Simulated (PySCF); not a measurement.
# [Ra(H2S)2]2+: one run

[Ra(H2S)2]2+ (singlet). PySCF 2.14.0, RKS PBE0, Ra CRENBL with ECP78, S def2-SVP, H def2-SVP; non-relativistic Hamiltonian with scalar-relativistic core potentials where named; density fitting; no spin-orbit coupling. Purpose: singlet excitations, Tamm-Dancoff PBE0.

```python
mol = gto.M(atom='''
Ra     0.00000     0.00000    -0.00000
S     -0.00000    -0.01727     3.40196
H      0.99667     0.77541     3.87005
H     -0.99667     0.77541     3.87005
S      0.00000     0.01727    -3.40196
H      0.99667    -0.77541    -3.87005
H     -0.99667    -0.77541    -3.87005''',
    basis={'Ra': 'CRENBL', 'S': 'def2-SVP', 'H': 'def2-SVP'},
    ecp={'Ra': 'CRENBL'},
    charge=2, spin=0)
mf = dft.RKS(mol, xc='PBE0')
mf.grids.atom_grid = (50, 194)
mf = mf.density_fit()  # fitting sets: Ra AutoAux, S def2-universal-JKFIT, H def2-universal-JKFIT
mf.conv_tol = 1e-08; mf.max_cycle = 55
mf.kernel(dm0)  # dm0: converged density of the relaxed state
td = mf.TDA(); td.nstates = 8; td.kernel()
```

Run from Python with OMP_NUM_THREADS=2; the lines above give its settings. Where DIIS fails, smearing, a level shift and second-order steps follow.
It took 18 s on 2 threads of Intel(R) Xeon(R) Platinum 8259CL CPU @ 2.50GHz (Skylake/Cascade Lake) (shared host), from an already converged density.

Q: Where do the frontier levels lie, over both spins?

A: HOMO -15.65 eV, LUMO -9.99 eV. 

Q: What are the Mulliken charges and spins?

A: 
| atom | charge (e) | spin (e) |
| --- | --- | --- |
| Ra1 | 1.636 | 0.000 |
| S2 | -0.196 | 0.000 |
| H3 | 0.189 | 0.000 |
| H4 | 0.189 | 0.000 |
| S5 | -0.196 | 0.000 |
| H6 | 0.189 | 0.000 |
| H7 | 0.189 | 0.000 |

Q: Which singlet excitations follow (Tamm-Dancoff, 8 states)?

A: 
| state | eV | oscillator strength |
| --- | --- | --- |
| 1 | 4.75 | 0.0439 |
| 2 | 5.05 | 0.0000 |
| 3 | 5.37 | 0.0029 |
| 4 | 5.67 | 0.0026 |
| 5 | 5.68 | 0.0033 |
| 6 | 5.70 | 0.0000 |
| 7 | 5.79 | 0.0367 |
| 8 | 5.99 | 0.0000 |
Functionals without range separation put charge-transfer states too low; the basis has no diffuse functions.

The geometry was relaxed with B3LYP (Ra CRENBL with ECP78, S def2-SVP, H def2-SVP).
